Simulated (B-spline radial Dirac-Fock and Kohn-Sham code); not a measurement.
**Photoabsorption cross section of Es⁶⁺ by shell**

System: the Es⁶⁺ ion, [Rn] 5f7.

Level of theory: the independent-particle Dirac-Slater model, thresholds from Dirac-Fock; a radial atomic solver.

Computed thresholds (eV): K 138490.4, L1 26891.7, L2 25963.5, L3 20482.4, M1 7089.7, M2 6667.6, M3 5370.3, M4 4719.9, M5 4471.6, N1 1989.2, N2 1794.0, N3 1440.3, N4 1133.4, N5 1070.3, N6 664.4, N7 647.5, O1 537.6, O2 455.6, O3 365.4, O4 242.0, O5 228.3, O6 94.80, O7 92.62, P1 147.5, P2 118.1, P3 99.30.

```tsv
photon energy (eV)	total (b)	K (%)	L (%)	M (%)	N (%)	O (%)	P (%)
714	4.257e+06	–	–	–	84.8	14.3	0.9
800	4.052e+06	–	–	–	85.9	13.3	0.8
863	3.667e+06	–	–	–	85.7	13.4	0.8
1250	2.342e+06	–	–	–	86.6	12.6	0.7
1253.6	2.329e+06	–	–	–	86.6	12.6	0.7
2000	1.005e+06	–	–	–	86.0	13.1	0.8
2984.4	419200	–	–	–	84.2	14.7	1.1
4000	214300	–	–	–	83.0	15.6	1.3
7860	165800	–	–	74.3	20.7	4.5	0.5
9420	105700	–	–	74.3	20.6	4.6	0.5
12000	57440	–	–	74.2	20.4	4.8	0.6
18900	18040	–	–	73.9	20.4	5.0	0.8
```
